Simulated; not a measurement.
The gradient vanishes at this geometry of Pt(CO) (point group C∞v).

```xyz
3

Pt    -0.0119     0.0058    -1.5663
C      0.0016    -0.0007     0.2140
O      0.0103    -0.0049     1.3523
```
Charge 0, spin multiplicity 1.

Q: A frequency calculation with CAM-B3LYP/def2-TZVP with def2 ECPs, unrestricted follows. What does it show?

A: Minimum. Harmonic wavenumbers (cm⁻¹): 406, 406, 570, 2164. No other multiplicity that converged ends lower. At this point <S²> = 0.00. Spin–orbit coupling is left out, which matters for heavy atoms.
